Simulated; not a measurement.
Species: Lr XXVII. Configuration: [Xe] 4f14 5d9. All-electron calculation, scalar-relativistic Kohn-Sham, PBE, spin-unpolarised, spherical densities, point nucleus. Program: a radial shooting solver on a logarithmic mesh with Libxc functionals.

Unscreened Slater integrals over Kohn-Sham orbitals (eV).

\begin{tabular}{lr}
integral & value \\ \hline
F0(5d,5d) & 38.408 \\
F2(5d,5d) & 20.407 \\
F4(5d,5d) & 14.116 \\
F0(5d,5p) & 40.042 \\
F2(5d,5p) & 21.192 \\
G1(5d,5p) & 26.686 \\
G3(5d,5p) & 17.016 \\
F0(5d,5s) & 41.807 \\
G2(5d,5s) & 18.867 \\
F0(5d,4f) & 47.984 \\
F2(5d,4f) & 14.303 \\
F4(5d,4f) & 7.2095 \\
G1(5d,4f) & 4.0125 \\
G3(5d,4f) & 4.3406 \\
G5(5d,4f) & 3.6867 \\
F0(5p,5p) & 42.002 \\
F2(5p,5p) & 22.629 \\
F0(5p,5s) & 44.163 \\
G1(5p,5s) & 28.647 \\
F0(5p,4f) & 51.463 \\
F2(5p,4f) & 16.656 \\
G2(5p,4f) & 4.9205 \\
G4(5p,4f) & 4.6465 \\
F0(5s,5s) & 46.904 \\
F0(5s,4f) & 56.242 \\
G3(5s,4f) & 6.5424 \\
F0(4f,4f) & 86.134 \\
F2(4f,4f) & 45.150 \\
F4(4f,4f) & 29.339 \\
F6(4f,4f) & 21.424 \\
\end{tabular}

Derived for the open shells (J is the average intra-shell exchange parameter used in DFT+U). 5d: Racah B = F2/49 - 5 F4/441 = 0.2564 eV, C = 35 F4/441 = 1.120 eV, C/B = 4.37, F4/F2 = 0.692, J = (F2 + F4)/14 = 2.466 eV.

Timing: the run behind this took 0.16 s (wall time) on one thread (processor not recorded).
